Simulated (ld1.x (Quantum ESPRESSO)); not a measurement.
# Scattering properties, ultrasoft potential for Pd (Z = 46)

```json
{
  "Element": "Pd",
  "Generator": "ld1.x (Quantum ESPRESSO) 7.5",
  "Type": "ultrasoft",
  "Functional": "LDA (PZ)",
  "Relativity": "scalar-relativistic",
  "Frozen core": "[Kr]",
  "Valence charge": "10",
  "Reference configuration": "4d10 5s0 5p0",
  "Partial waves": "5s (bound, empty): rcut 1.85, rcutus 2.55 bohr; 5s channel at 0.4 Ry: rcut 1.85, rcutus 2.55 bohr; 5p (bound, empty): rcut 3.35, rcutus 3.50 bohr; 5p channel at 0.3 Ry: rcut 3.35, rcutus 3.50 bohr; 4d (bound): rcut 1.00, rcutus 1.20 bohr; 4d channel at 1.4 Ry: rcut 1.00, rcutus 1.20 bohr",
  "Local potential": "all-electron potential smoothed inside 1.15 bohr (lloc = -1)",
  "Core correction": "none",
  "Augmentation charge": "PSQ, radius 0.75 bohr"
}
```

The phase is arctan(r·u′/u) with u = r·R(r), unwrapped; energies in Ry, scanned from -2 to 5 Ry. A pole is an energy at which the radial function vanishes at the test radius. The pseudo phase is shifted by a multiple of π to meet the all-electron one at the reference energy, and phase errors are pseudo minus all-electron; the curves can meet again beyond the range given. Levels narrower than the energy grid can be missing from the lists of poles.

Task: For each channel, where are the poles, and over which energies does the pseudopotential scatter like the atom?

Result:

```json
{"channel": "s", "radius (bohr)": "3.82", "reference energy (Ry)": "-0.27", "poles, all-electron": "0.21, 3.71", "poles, pseudo": "0.21, 3.60", "unbroken range about the reference energy with phases within 0.05 rad": "below 4.4", "phase error 1 Ry above the reference energy (rad)": "-0.000"}
{"channel": "p", "radius (bohr)": "3.82", "reference energy (Ry)": "-0.03", "poles, all-electron": "0.87, 4.56", "poles, pseudo": "0.87, 3.98", "unbroken range about the reference energy with phases within 0.05 rad": "below 2.1", "phase error 1 Ry above the reference energy (rad)": "-0.000"}
{"channel": "d", "radius (bohr)": "3.82", "reference energy (Ry)": "-0.32", "poles, all-electron": "-0.27, 2.15", "poles, pseudo": "-0.27, 2.15", "unbroken range about the reference energy with phases within 0.05 rad": "the whole range", "phase error 1 Ry above the reference energy (rad)": "+0.000"}
```

Note: ghost states, extra bound levels that the all-electron valence spectrum of the same l lacks: s at -1773.1 eV, p at -429.3 eV. A true bound ghost makes a file unfit for plane-wave use.

Phases in the p channel:

| E (Ry) | all-electron | pseudo |
| --- | --- | --- |
| -2.00 | 1.377 | 1.376 |
| -1.52 | 1.344 | 1.344 |
| -1.04 | 1.287 | 1.287 |
| -0.56 | 1.152 | 1.152 |
| -0.08 | 0.416 | 0.416 |
| 0.40 | -1.311 | -1.311 |
| 0.88 | -1.574 | -1.574 |
| 1.36 | -1.699 | -1.700 |
| 1.84 | -1.861 | -1.873 |
| 2.32 | -2.508 | -2.720 |
| 2.80 | -4.228 | -4.353 |
| 3.28 | -4.532 | -4.590 |
| 3.76 | -4.631 | -4.682 |
| 4.24 | -4.685 | -4.748 |
| 4.72 | -4.725 | -4.829 |

Timing: the run behind this took 1.9 s on one thread (processor not recorded).
